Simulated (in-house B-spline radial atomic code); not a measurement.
## Pa4+: [Xe] 4f14 5d10 5f2 6s2 (6p1/2)2 (6p3/2)3 (with a hole in an inner shell)

Level of theory: Dirac-Hartree-Fock, average of the jj configuration, Fermi nucleus of rms radius 5.69952 fm; calculated with a B-spline radial code for spherical atoms.

Screening seen three ways: the hydrogenic charge with the same mean radius, Z_r = [3n² - l(l+1)]/(2<r>), the one with the same energy, Z_e = n√(-2ε), and Slater's rules. Values are occupation-weighted means over j. An effective charge above Z reflects the relativistic contraction of the inner shells.

| shell | electrons | ε (eV) | <r> (bohr) | Z_r | Z_e | Slater |
| --- | --- | --- | --- | --- | --- | --- |
| 1s | 2 | -113450 | 0.01388 | 108.08 | 91.31 | 90.70 |
| 2s | 2 | -21315 | 0.05748 | 104.39 | 79.16 | 86.85 |
| 2p | 6 | -18100 | 0.05337 | 93.68 | 72.95 | 86.85 |
| 3s | 2 | -5469.3 | 0.1495 | 90.33 | 60.15 | 79.75 |
| 3p | 6 | -4547.1 | 0.1527 | 81.88 | 54.84 | 79.75 |
| 3d | 10 | -3594 | 0.1404 | 74.81 | 48.76 | 69.85 |
| 4s | 2 | -1454.2 | 0.3255 | 73.73 | 41.35 | 63.25 |
| 4p | 6 | -1143.8 | 0.3475 | 66.19 | 36.68 | 63.25 |
| 4d | 10 | -784.23 | 0.3632 | 57.82 | 30.37 | 51.85 |
| 4f | 14 | -417.72 | 0.362 | 49.73 | 22.16 | 40.45 |
| 5s | 2 | -361.21 | 0.687 | 54.58 | 25.76 | 33.35 |
| 5p | 6 | -261.98 | 0.7669 | 47.59 | 21.94 | 33.35 |
| 5d | 10 | -141.55 | 0.9082 | 37.99 | 16.13 | 19.85 |
| 6s | 2 | -88.737 | 1.511 | 35.74 | 15.32 | 11.90 |
| 6p | 5 | -62.462 | 1.768 | 29.97 | 12.86 | 11.90 |
| 5f | 2 | -41.959 | 1.406 | 22.41 | 8.78 | 12.65 |

The least bound orbital is 5f7/2 at -41.61 eV, while the most diffuse is 6p3/2 (<r> = 1.842 bohr against 1.416 bohr): energy order and size order differ.

For the 1s electron the small component carries 12.4 % of the norm, the zero-frequency Breit interaction raises the level by 491.7 eV, self-energy by 334.9 eV, and vacuum polarisation lowers it by 82.2 eV.

The calculation behind this took 1.8 s of wall time on one thread (processor not recorded).
